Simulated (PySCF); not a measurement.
manganese atom (Mn), sextet.

The PySCF input:
```python
from pyscf import gto, scf, dft

mol = gto.M(
    atom='''
Mn    0.00000000    0.00000000    0.00000000
''',
    basis='6-31g**',
    spin=5,
    verbose=4,
)

mf = dft.UKS(mol)
mf.xc = 'pbe'
mf.kernel()
```

Q: What does this run give for the number of basis functions?

A: 
```
Item                       Result
-------------------------  ------
number of basis functions      34
```

The basis set alone fixes this count, whatever state the SCF finds: on Mn, 6-31G** has 5 s, 4 p, 2 d and 1 f shells, here with spherical functions.
